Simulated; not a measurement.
All-electron atom: the bromine ion Br+ in [Ar] 3d10 4s2 4p4. All-electron calculation, Dirac Kohn-Sham, PBE, spin-unpolarised, spherical densities, finite nucleus; open shells are shared between the two j in proportion to 2j + 1; Fermi nuclear charge, rms radius 4.1629 fm. Program: a radial shooting solver on a logarithmic mesh with Libxc functionals.

Unscreened Slater integrals over Kohn-Sham orbitals (eV). Large and small components are both included.

F0(4p3/2,4p3/2): 12.457
F2(4p3/2,4p3/2): 6.4958
F0(4p3/2,4p1/2): 12.574
G2(4p3/2,4p1/2): 6.5510
F0(4p3/2,4s1/2): 13.543
G1(4p3/2,4s1/2): 8.9043
F0(4p3/2,3d5/2): 16.295
F2(4p3/2,3d5/2): 3.2755
G1(4p3/2,3d5/2): 1.0911
G3(4p3/2,3d5/2): 0.99954
F0(4p1/2,4p1/2): 12.695
F0(4p1/2,4s1/2): 13.699
G1(4p1/2,4s1/2): 9.1031
F0(4p1/2,3d5/2): 16.581
G3(4p1/2,3d5/2): 1.0473
F0(4s1/2,4s1/2): 15.010
F0(4s1/2,3d5/2): 19.175
G2(4s1/2,3d5/2): 1.6469
F0(3d5/2,3d5/2): 42.242
F2(3d5/2,3d5/2): 20.185
F4(3d5/2,3d5/2): 12.690

Cost: the run behind this took 0.1 s of wall time on one thread (processor not recorded).
